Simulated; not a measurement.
Basis-set extrapolation for C6H12O, SMILES `C=COCCCC` (PBE0-D4/def2-TZVP geometry, frozen core). Multiplicity 1, RHF reference.

```csv
,def2-TZVPP,def2-QZVPP
HF,-309.146141,-309.160528
MP2 correlation,-1.261245,-1.344433
CCSD(T) correlation,-1.377984,not run
```

Energies in hartree. Use E(X) = E(∞) + A·exp(−7.88·√X) for Hartree–Fock and E(X) = E(∞) + B·X^(−2.97) for correlation, with X = 3 and 4, and add CCSD(T) minus MP2 of the smaller set to the MP2 limit.

Task: What is the CCSD(T) energy at the basis-set limit?

Result: HF limit: -309.160528 + (-0.014387) × 0.13774 = -309.16251. MP2 limit: -1.344433 + (-0.083188) × 0.74074 = -1.40605. Higher-order term: -1.377984 − (-1.261245) = -0.11674. Total: -310.68530 hartree, 423.2 kJ/mol below CCSD(T)/def2-TZVPP.

Wall-clock time of a run on this molecule: CCSD(T)/def2-TZVPP single point, 32 s. It ran on one NVIDIA H100 GPU, with 2 threads of AMD EPYC 7R13. Shared host and GPU; development build.
